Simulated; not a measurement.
Species: neutral beryllium. Configuration: [He] 2s2.

Method: scalar-relativistic Kohn-Sham, PBE, spin-polarised, spherical densities, finite nucleus; Fermi nuclear charge, rms radius 2.519 fm; computed with a radial shooting solver on a logarithmic mesh with Libxc functionals.

Energy parts (hartree):
| part | energy |
|---|---|
| total | -14.63287 |
| kinetic | 14.56669 |
| electron-nucleus | -33.65034 |
| Hartree | 7.17052 |
| exchange-correlation | -2.71975 |

Orbitals (lengths in bohr, moments of r in powers of bohr; r(90%) holds 90 % of the orbital's charge):
orbital  occ.  eigenvalue (hartree)  r(90%)
1s          2              -3.90326   0.760
2s          2              -0.20615    4.14

The highest occupied level is 2s at -5.610 eV. Summed over all electrons, <r^2> = 16.77 bohr^2, which gives a Langevin (diamagnetic) susceptibility term of -13.3 x 10^-6 cm^3/mol. The electron density at the nucleus is 36.02 e/bohr^3 (large components only). For comparison, the ionisation energy in NIST's Atomic Spectra Database is 9.323 eV (measured). In exact Kohn-Sham theory the highest level is minus the ionisation energy, but local and semilocal functionals leave it too shallow, through self-interaction and a potential that decays too fast; potentials with the right tail come closer. The density falls to 0.001 e/bohr^3 at r = 4.12 bohr.

The calculation behind this took 0.06 s of wall time on one thread (processor not recorded).
